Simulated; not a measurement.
Born–Oppenheimer molecular dynamics of BrFGeH$_{4}$ (7 atoms, charge 0, multiplicity 1). It starts at the highest image of a converged band, a first-order saddle point between two minima.

The calculation used RKS PBE/def2-SVP.

```yaml
ensemble: NVE (velocity Verlet)
time_step: 0.5 fs
steps_asked: 200
starting_velocities_drawn_for: 300 K
seed: 9952
```

Frames 2.5 fs apart, positions in Å.

Velocities at 30 fs (Å/ps):

```
Ge -0.06 -0.04 0.28
F 1.93 0.34 -1.22
H -11.06 -7.46 13.80
H 8.78 -8.57 -15.49
H 14.92 21.39 -1.96
Br -0.63 -0.01 0.12
H 4.72 -7.95 -2.65
```

```xyz
7
Properties=species:S:1:pos:R:3 time_fs=30 energy_less_start_eV=0.107 T=135
Ge -0.170 -0.002 -0.165
F -0.062 0.007 1.975
H 1.407 0.077 -0.013
H -0.519 1.320 -0.915
H -0.638 -1.284 -0.962
Br -2.630 0.000 1.101
H -1.157 -0.094 2.077
7
Properties=species:S:1:pos:R:3 time_fs=32.5 energy_less_start_eV=0.086 T=168
Ge -0.171 -0.002 -0.165
F -0.058 0.007 1.972
H 1.369 0.051 0.025
H -0.502 1.298 -0.947
H -0.596 -1.229 -0.957
Br -2.632 0.000 1.101
H -1.128 -0.106 2.065
7
Properties=species:S:1:pos:R:3 time_fs=35 energy_less_start_eV=0.112 T=128
Ge -0.171 -0.002 -0.164
F -0.053 0.007 1.969
H 1.333 0.015 0.069
H -0.496 1.278 -0.964
H -0.559 -1.203 -0.950
Br -2.633 0.000 1.101
H -1.076 -0.105 2.047
7
Properties=species:S:1:pos:R:3 time_fs=37.5 energy_less_start_eV=0.106 T=137
Ge -0.171 0.000 -0.163
F -0.048 0.006 1.966
H 1.326 -0.027 0.122
H -0.500 1.269 -0.968
H -0.541 -1.235 -0.958
Br -2.635 0.000 1.101
H -1.036 -0.094 2.037
7
Properties=species:S:1:pos:R:3 time_fs=40 energy_less_start_eV=0.081 T=175
Ge -0.172 0.001 -0.163
F -0.038 0.005 1.964
H 1.345 -0.069 0.175
H -0.511 1.275 -0.963
H -0.534 -1.301 -0.971
Br -2.636 0.000 1.100
H -1.045 -0.078 2.044
7
Properties=species:S:1:pos:R:3 time_fs=42.5 energy_less_start_eV=0.117 T=120
Ge -0.173 0.003 -0.163
F -0.028 0.004 1.963
H 1.365 -0.105 0.215
H -0.526 1.291 -0.948
H -0.530 -1.354 -0.962
Br -2.638 -0.001 1.099
H -1.081 -0.057 2.064
7
Properties=species:S:1:pos:R:3 time_fs=45 energy_less_start_eV=0.127 T=104
Ge -0.173 0.003 -0.163
F -0.018 0.003 1.964
H 1.364 -0.130 0.227
H -0.538 1.309 -0.920
H -0.521 -1.365 -0.922
Br -2.639 -0.001 1.098
H -1.100 -0.029 2.083
7
Properties=species:S:1:pos:R:3 time_fs=47.5 energy_less_start_eV=0.081 T=174
Ge -0.174 0.003 -0.163
F -0.012 0.002 1.966
H 1.340 -0.139 0.208
H -0.547 1.324 -0.881
H -0.515 -1.337 -0.859
Br -2.640 -0.001 1.096
H -1.080 0.004 2.092
7
Properties=species:S:1:pos:R:3 time_fs=50 energy_less_start_eV=0.081 T=176
Ge -0.174 0.002 -0.163
F -0.007 0.001 1.969
H 1.315 -0.132 0.164
H -0.551 1.334 -0.836
H -0.521 -1.306 -0.798
Br -2.641 -0.001 1.095
H -1.028 0.037 2.090
7
Properties=species:S:1:pos:R:3 time_fs=52.5 energy_less_start_eV=0.092 T=158
Ge -0.175 0.002 -0.163
F -0.004 0.000 1.973
H 1.317 -0.111 0.108
H -0.552 1.345 -0.790
H -0.553 -1.314 -0.764
Br -2.642 -0.001 1.093
H -0.984 0.067 2.085
7
Properties=species:S:1:pos:R:3 time_fs=55 energy_less_start_eV=0.042 T=235
Ge -0.176 0.001 -0.162
F 0.003 0.000 1.978
H 1.355 -0.079 0.049
H -0.554 1.361 -0.753
H -0.607 -1.358 -0.758
Br -2.642 -0.002 1.092
H -0.993 0.093 2.087
7
Properties=species:S:1:pos:R:3 time_fs=57.5 energy_less_start_eV=0.070 T=192
Ge -0.177 0.001 -0.161
F 0.011 0.000 1.983
H 1.402 -0.042 -0.011
H -0.559 1.383 -0.727
H -0.663 -1.394 -0.763
Br -2.642 -0.002 1.090
H -1.036 0.112 2.091
```

Of the whole run (100 fs, mean temperature of the second half 154 K): The conserved energy stayed within 0.097 meV per atom of its start (net change 0.091 meV per atom), so the integration is sound. A run of 0.1 ps of so small a system gives no equilibrium averages. The orbitals stay closed-shell, which can raise the energy where a bond breaks towards radicals; this wasn't checked here.

The run took 4.5 min on 2 threads of Intel(R) Xeon(R) Platinum 8259CL CPU @ 2.50GHz (Skylake/Cascade Lake) (shared host), peak memory 0.17 GiB.
